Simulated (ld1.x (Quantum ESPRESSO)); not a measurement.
# LDA (PZ) RRKJ dataset for Ce, fully relativistic all-electron reference.

The input file (ld1.x (Quantum ESPRESSO) 7.5):

```
&input
   title='Ce', zed=58., rel=2, dft='PZ', iswitch=3,
   config='[Xe] 4f1 5d0 6s0 6p0', rel_dist='average',
   nld=7, rlderiv=3.60, eminld=-4.0, emaxld=5.0, deld=0.02
 /
 &inputp
   pseudotype=2, tm=.false., lloc=-1, rcloc=2.20,
   nlcc=.true., new_core_ps=.true., rcore=1.45,
   file_pseudopw='Ce.UPF', file_wfcaegen='ae.wfc', file_wfcncgen='nc.wfc', file_beta='beta', file_chi='chi'
 /
4
6S  1  0   0.00   0.00  2.65  2.65  0.0
6P  2  1   0.00   0.00  3.30  3.30  0.0
5D  3  2   0.00   0.00  3.05  3.05  0.0
4F  4  3   1.00   0.00  1.70  1.70  0.0
 &test
   configts(1)='4f1 5d0 6s0 6p0'
 /
```

Command:

```bash
ld1.x < Ce.in > Ce.out
```

The program printed (shortened: banner, matrices, multipoles, cross overlaps and the repeated all-electron block are left out):

```
[... start of the log left out ...]

      Local pseudo, rcloc= 2.202 Estimated cut-off energy=     4.77 Ry

      Computing core charge for nlcc:

       r > 1.46 : true rho core
      Core charge pseudized with two Bessel functions
      Integrated core pseudo-charge :  14.04

     Fully relativistic calculation: |psi|^2

     Wfc 6S LC norm =  0.99994467 SC norm =  0.00005342 missing  0.00000191

     Wfc 6P LC norm =  0.99995515 SC norm =  0.00004447 missing  0.00000038

     Wfc 6P LC norm =  0.99995740 SC norm =  0.00003895 missing  0.00000364

     Wfc 5D LC norm =  0.99990726 SC norm =  0.00009265 missing  0.00000009

     Wfc 5D LC norm =  0.99990928 SC norm =  0.00008968 missing  0.00000104

     Wfc 4F LC norm =  0.99964697 SC norm =  0.00035303 missing  0.00000000

     Wfc 4F LC norm =  0.99965169 SC norm =  0.00034827 missing  0.00000004
     Message from routine compute phi:
     negative determinant

      ld=   0.571267 f2ae  0.810214 faenor  0.212887
           0        1256        1255   100.94309976776991

 %%%%%%%%%%%%%%%%%%%%%%%%%%%%%%%%%%%%%%%%%%%%%%%%%%%%%%%%%%%%%%%%%%%%%%%%%%%%%%
     Error in routine compute_chi (1):
     n is too large
 %%%%%%%%%%%%%%%%%%%%%%%%%%%%%%%%%%%%%%%%%%%%%%%%%%%%%%%%%%%%%%%%%%%%%%%%%%%%%%

     stopping ...
```

The run stopped because the Bessel-function wave could not be built (negative determinant in compute_phi), and the routine for χ then failed on it.

The run took about 0.14 s on one core of a shared server CPU.
